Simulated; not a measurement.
The numbers below are computed, except where a source is named.
All-electron atom: Ca4.5+ in [Ne] 3s2 3p(up 2, down 1.5) (fractional occupations, a model configuration). Level of theory: non-relativistic Kohn-Sham, SCAN, spin-polarised, spherical densities, point nucleus; meta-GGA in the generalised Kohn-Sham scheme (a radial shooting solver on a logarithmic mesh with Libxc functionals).

X-ray form factor f0, the Fourier transform of the density (f0(0) = 15.5):

sin(theta)/lambda (1/angstrom),f0 (electrons)
0.05,15.334
0.1,14.857
0.15,14.131
0.2,13.239
0.25,12.271
0.3,11.309
0.4,9.610
0.5,8.343
0.6,7.445
0.8,6.203
1,5.151
1.25,3.949
1.5,2.993
2,1.887

Run time: the run behind this took 0.18 s of wall time on one thread (processor not recorded).
